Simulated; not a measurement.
```yaml
crystal:
  periodic: [false, false, false]
  atoms:
    - {symbol: S, position_ang: [-6.698910, 0.082809, -2.287146]}
    - {symbol: C, position_ang: [-5.123005, -0.166018, -1.546456]}
    - {symbol: h, position_ang: [-4.723809, -1.092688, -0.596688]}
    - {symbol: C, position_ang: [-3.356409, -1.010584, -0.211135]}
    - {symbol: C, position_ang: [-2.597041, -0.022333, -0.826251]}
    - {symbol: C, position_ang: [-1.209981, 0.307808, -0.650348]}
    - {symbol: C, position_ang: [-0.460113, 1.316995, -1.250091]}
    - {symbol: C, position_ang: [0.902991, 1.391526, -0.870083]}
    - {symbol: C, position_ang: [1.333489, 0.447095, 0.058992]}
    - {symbol: C, position_ang: [2.637044, 0.265514, 0.634876]}
    - {symbol: C, position_ang: [3.077779, -0.688729, 1.544176]}
    - {symbol: C, position_ang: [4.444926, -0.612512, 1.931868]}
    - {symbol: C, position_ang: [5.165333, 0.415790, 1.345563]}
    - {symbol: S, position_ang: [6.856342, 0.860589, 1.537241]}
    - {symbol: Se, position_ang: [4.076158, 1.429147, 0.181075]}
    - {symbol: Se, position_ang: [-0.112358, -0.688050, 0.537922]}
    - {symbol: Se, position_ang: [-3.684933, 0.950105, -2.051802]}
    - {symbol: H, position_ang: [-7.310302, -0.941714, -1.628410]}
    - {symbol: H, position_ang: [-5.416850, -1.834492, -0.173151]}
    - {symbol: H, position_ang: [-2.920808, -1.690700, 0.536913]}
    - {symbol: H, position_ang: [-0.905366, 2.014936, -1.975627]}
    - {symbol: H, position_ang: [1.586124, 2.149390, -1.283303]}
    - {symbol: H, position_ang: [2.402953, -1.463305, 1.939831]}
    - {symbol: H, position_ang: [4.900839, -1.317082, 2.642994]}
    - {symbol: H, position_ang: [7.135936, -0.103488, 2.459050]}
basis:
  gaussian: {orbitals: STO-3G}
hamiltonian: {xc: {name: B97M-V}}
accuracy: high
output: {forces: true}
```

```sh
$ dft run in.yaml --threads 2 --pin off --events-out ev --progress --plain --max-ram 32768MiB --backend cuda --devices 0, --max-vram 18GiB
```

Output, abridged:

```
Error: YAML parse error: error: line 6 column 16: `h` is not an element symbol (H … Og, case-exact)
 --> <input>:6:16
4 |     - {symbol: S, position_ang: [-6.698910, 0.082809, -2.287146]}
5 |     - {symbol: C, position_ang: [-5.123005, -0.166018, -1.546456]}
6 |     - {symbol: h, position_ang: [-4.723809, -1.092688, -0.596688]}
7 |     - {symbol: C, position_ang: [-3.356409, -1.010584, -0.211135]}
8 |     - {symbol: C, position_ang: [-2.597041, -0.022333, -0.826251]}
```

In this input an element symbol is wrong. The input was rejected before any iteration.

Cost: the calculation behind this (25 atoms in its input) lasted 0.05 s of wall time on one NVIDIA H100 GPU, with 2 threads of AMD EPYC 7R13. The host and GPU were shared, and the program was a development build.
